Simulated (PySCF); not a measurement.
**Curvature of the energy in the electron number along group 16, charge +2**

Calculated with PySCF 2.14, in def2-TZVPPD, non-relativistic, def2-TZVPPD with the def2 core potential (28 electrons), ECP, def2-TZVPPD with the def2 core potential (60 electrons), ECP: one orbital is emptied in steps, and each cell gives the departure of E from the straight line at half an electron, in eV (from a cubic fit). The exact functional gives zero.

```tsv
species	orbital	LDA	PBE	r2SCAN	PBE0	BHandHLYP	LC-wPBE	wB97X	UHF
O²⁺	2p alpha	-2.62	-2.55	-2.32	-1.84	-1.14	-1.19	-1.17	0.28
S²⁺	3p alpha	-1.51	-1.46	-1.35	-1.06	-0.69	-0.33	-0.41	0.14
Se²⁺	4p alpha	-1.36	-1.31	-1.22	-0.95	-0.63	-0.23	-0.33	0.11
Te²⁺	5p alpha	-1.17	-1.13	-1.04	-0.82	-0.55	-0.13	-0.23	0.09
Po²⁺	6p alpha	-1.11	-1.07	-0.98	-0.78	-0.53	-0.11	-0.20	0.09
```

**Question.** How does the mean departure depend on the functional?

**Answer.** LDA -1.55 eV; PBE -1.50 eV; r2SCAN -1.38 eV; PBE0 -1.09 eV; BHandHLYP -0.71 eV; LC-wPBE -0.40 eV; wB97X -0.47 eV; UHF 0.14 eV. Semilocal functionals are convex (delocalisation error), Hartree-Fock is concave or straight, and exact exchange removes curvature roughly in proportion to its share, so among the functionals the range-separated hybrids usually come closest to zero.

No spin-orbit coupling is included.

Cost: 40 timed runs behind this needed 0.22 to 19 s of wall time each (median 3.6 s), on one thread of Arm Neoverse V1 or Arm Neoverse V2. The hosts were shared, so the times are rough.
